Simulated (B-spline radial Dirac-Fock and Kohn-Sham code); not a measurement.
## X-ray scattering factor of W⁶⁺

System: the W⁶⁺ ion in the configuration [Xe] 4f14.

Input of the calculation (task.json; shells as n, l, electrons):

```json
{"items": [{
  "Z": 74,
  "q": 6,
  "cfg": [[1, 0, 2], [2, 0, 2], [2, 1, 6], [3, 0, 2], [3, 1, 6], [3, 2, 10], [4, 0, 2], [4, 1, 6], [4, 2, 10], [4, 3, 14], [5, 0, 2], [5, 1, 6]],
  "A": 184,
  "rrms": 5.3658,
  "do": ["scatter"],
  "s": [0.0, 0.07, 0.09, 0.11, 0.13, 0.16, 0.19, 0.23, 0.27, 0.33, 0.4, 0.48, 0.58, 0.71, 0.85, 1.03, 1.24, 1.5, 1.81, 2.19, 2.64, 3.19, 3.86],
  "pz": [0, 0.1, 0.2, 0.3, 0.4, 0.5, 0.6, 0.8, 1.0, 1.2, 1.4, 1.6, 1.8, 2.0, 2.5, 3.0, 4.0, 5.0, 7.0, 10.0, 15.0, 20.0, 30.0, 40.0, 60.0, 100.0],
  "hv_scatter": [1000, 8047.8, 10000, 17479.3, 20000, 30000, 200000, 1000000]
}]}
```

Run with: `python xray_run.py task.json out`

These are calculated numbers from a radial atomic solver; the model is relativistic Hartree-Fock (Dirac-Fock) wave functions, averaged over the configuration. f₀ is the Fourier transform of the spherical electron density, S the Waller-Hartree incoherent function, and s = sin θ/λ.

```tsv
s (Å⁻¹)	f₀	S	tabulated f₀
0	68.000	0.000	68.001
0.07	67.146	0.848	67.139
0.09	66.602	1.370	66.591
0.11	65.938	1.989	65.922
0.13	65.162	2.687	65.141
0.16	63.814	3.846	63.785
0.19	62.279	5.087	62.241
0.23	60.014	6.797	59.965
0.27	57.585	8.505	57.527
0.33	53.822	10.998	53.752
0.4	49.511	13.772	49.431
0.48	44.944	16.744	44.858
0.58	39.927	20.100	39.850
0.71	34.476	23.868	34.431
0.85	29.683	27.396	29.676
1.03	24.833	31.420	24.854
1.24	20.750	35.574	20.790
1.5	17.480	40.092	17.523
1.81	15.036	44.582	15.037
2.19	12.777	48.720	12.746
2.64	10.358	52.172	10.411
3.19	7.925	55.179	8.061
3.86	6.061	57.857	6.062
```

Tabulated f₀: the analytical fit of Waasmaier and Kirfel, Acta Cryst. A51, 416 (1995). These are calculations too.

f₀ starts at the number of electrons, 68, and has fallen to half at s ≈ 0.72 Å⁻¹. The sum of ⟨r²⟩ over the electrons is 24.03 bohr².
